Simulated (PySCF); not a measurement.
Several orderings of computed values.

Species are written as SMILES; each is one conformer at its optimised geometry, gas phase (atoms past krypton carry core potentials, spin–orbit coupling is left out); the electronic structure was computed with PySCF and density fitting.

The conformers computed, where there is a choice (atom-mapped SMILES and torsion angles):
- `[CH3:1][S:2][Si:3]([CH3:4])([CH3:5])[S:6][CH3:7]`: C1–S2–Si3–C4 -59°, S2–Si3–S6–C7 57°
- `[CH3:1][SiH:2]([NH2:3])[NH2:4]`: H–N3–Si2–C1 38°, H–N3–Si2–C1 179°, H–N4–Si2–C1 -91°, H–N4–Si2–C1 59°
- `[CH3:1][CH2:2][O:3][GaH2-:4][AsH3+:5]`: C1–C2–O3–Ga4 16°, C2–O3–Ga4–As5 -99°
- `[O:1]=[C:2]([OH:3])[C:4]([F:5])([F:6])[C:7]([F:8])([F:9])[C:10]([F:11])([F:12])[F:13]`: O1–C2–C4–F5 -12°, C2–C4–C7–F8 66°, C4–C7–C10–F11 63°, H–O3–C2–O1 -1°

The conformers of `C=C(C)[C@H]1CN[SiH2]C1` aren't listed.

Problem. Rank by HOMO energy, highest first (PBE0/def2-SVPD at PBE0-D3(BJ)/def2-SVP geometries).
A. `CS[Si](C)(C)SC`
B. `[CH3][In]([CH3])[C]#N`
C. `C=C(C)[C@H]1CN[SiH2]C1`
D. `C[SiH](N)N`

Solution. C (-6.42 eV), A (-6.72 eV), D (-7.09 eV), B (-8.09 eV).

Problem. Rank by HOMO–LUMO gap, lowest first (PBE0/def2-SVPD at PBE0-D3(BJ)/def2-SVP geometries).
A. `C[SiH](N)N`
B. `CS[Si](C)(C)SC`
C. `N#[C][In]([CH3])[CH3]`
D. `C=C(C)[C@H]1CN[SiH2]C1`

Solution. C (6.18 eV), D (6.73 eV), B (6.92 eV), A (7.67 eV).

Problem. Rank by vertical ionisation energy, highest first (ΔSCF PBE0/def2-SVPD at PBE0-D3(BJ)/def2-SVP geometries).
A. `C=C(C)[C@H]1CN[SiH2]C1`
B. `C[SiH](N)N`
C. `CC[O][GaH2-][AsH3+]`
D. `[C](#N)[In]([CH3])[CH3]`
E. `[Si](C)(SC)(C)SC`

Solution. D (9.96 eV), B (9.10 eV), C (8.83 eV), E (8.45 eV), A (8.19 eV).

Problem. Give the two extremes of that set in kJ/mol.

Solution. `C=C(C)[C@H]1CN[SiH2]C1`: 790 kJ/mol; `[CH3][In]([CH3])[C]#N`: 961 kJ/mol.

Problem. Rank by smallest rotational constant, lowest first (PBE0-D3(BJ)/def2-SVP).
A. `[Ge-]#[Se+]`
B. `C#CC#CC#CC#CC#N`
C. `FC(F)(C(C(F)(F)F)(F)F)C(O)=O`
D. `[GaH2-]([O]CC)[AsH3+]`
E. `[CH3][In]([CH3])[C]#N`

Solution. B (0.289 GHz), C (0.679 GHz), D (0.836 GHz), E (1.435 GHz), A (2.869 GHz).

Problem. Give the two extremes of that set in cm⁻¹.

Solution. `C#CC#CC#CC#CC#N`: 0.0096 cm⁻¹; `[Ge-]#[Se+]`: 0.0957 cm⁻¹.

Problem. Rank by lowest triplet excitation (Tamm–Dancoff), highest first (TDA PBE0/def2-SVPD at PBE0-D3(BJ)/def2-SVP geometries).
A. `[CH3][In]([CH3])[C]#N`
B. `C[SiH](N)N`
C. `C=C(C)[C@H]1CN[SiH2]C1`
D. `CS[Si](C)(C)SC`

Solution. B (6.15 eV), D (5.17 eV), A (4.55 eV), C (4.20 eV).

Problem. By how much do the two ends of that ranking differ?

Solution. By 1.95 eV, between `C[SiH](N)N` and `C=C(C)[C@H]1CN[SiH2]C1`.

Problem. Rank by static isotropic polarisability, highest first (PBE0/def2-SVPD at PBE0-D3(BJ)/def2-SVP geometries).
A. `[In]([C]#N)([CH3])[CH3]`
B. `CS[Si](C)(C)SC`
C. `C=C(C)[C@H]1CN[SiH2]C1`
D. `CC[O][GaH2-][AsH3+]`
E. `C[SiH](N)N`

Solution. B (118.4 au), C (102.9 au), D (96.7 au), A (74.8 au), E (57.4 au).

Problem. Give the two extremes of that set as polarisability volumes in Å³.

Solution. `C[SiH](N)N`: 8.50 Å³; `CS[Si](C)(C)SC`: 17.54 Å³.

Wall-clock times: PBE0-D3(BJ)/def2-SVP geometry optimisation (5 runs, 2 to 15 atoms), 4.6 s to 2.8 min each on 1 to 2 threads; TDDFT PBE0/def2-SVPD (5 runs, 11 to 21 atoms), 72 s to 7.3 min each on one thread. They ran on various AMD EPYC, Arm Neoverse and Intel Xeon processors (where recorded). This isn't a like-for-like benchmark. Some hosts were shared with other jobs.
